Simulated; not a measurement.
Ideal-gas functions of CH$_{5}$BGeO (`B1[CH2][GeH2][O]1`) at 800 K and 1 bar, from a frequency run at PBE0-D4/def2-TZVP.

Molar mass 116.47 g/mol, point group Cs (symmetry number 1), electronic degeneracy 1, moments of inertia 52.339, 99.012, 141.683 u Å². Harmonic wavenumbers (cm⁻¹, unscaled): 175, 438, 476, 572, 585, 604, 712, 770, 831, 838, 879, 1010, 1029, 1081, 1307, 1391, 2149, 2160, 2606, 3100, 3156.

Use S(trans) = R[1.5 ln M + 2.5 ln T − 1.1517]; rotational temperatures θ = 24.2544 K / I; S(rot) = R[ln(√π/σ · √(T³/θAθBθC)) + 1.5]; for each mode x = 1.438777 ν̃/T, S = R[x/(eˣ − 1) − ln(1 − e⁻ˣ)] and H = RT x/(eˣ − 1); 1 cm⁻¹ = 0.0119627 kJ/mol; R = 8.31446 J/(mol·K).

By hand: the entropy, in J/(mol·K).

Translation 188.7. Rotation: θ = 0.4634, 0.245, 0.1712 K, giving 117.0. Vibration, mode by mode: 17.96, 10.51, 9.86, 8.44, 8.27, 8.02, 6.80, 6.24, 5.71, 5.65, 5.32, 4.41, 4.29, 3.98, 2.89, 2.57, 0.86, 0.85, 0.44, 0.21, 0.19, in all 113.5. Electronic 0.0. Sum 419.2 J/(mol·K).

By hand: H − E and G − E in kJ/mol, counted from the electronic energy.

Zero-point energy ½ × 25869 × 0.0119627 = 154.7; thermal vibration 51.9; translation, rotation and pV give 4 RT = 26.6. H − E = 233.2 kJ/mol, and G − E = 233.2 − 800 × 419.2/1000 = -102.2 kJ/mol.

Vibration gives 27 % of the entropy.

Wall times of runs on this molecule (9 atoms): PBE0-D4/def2-TZVP relaxation, 30 s; PBE0-D4/def2-TZVP vibrational analysis, 2.7 min. They ran on 2 threads of Arm Neoverse V1. The hosts were shared with other jobs. The program was a development build.
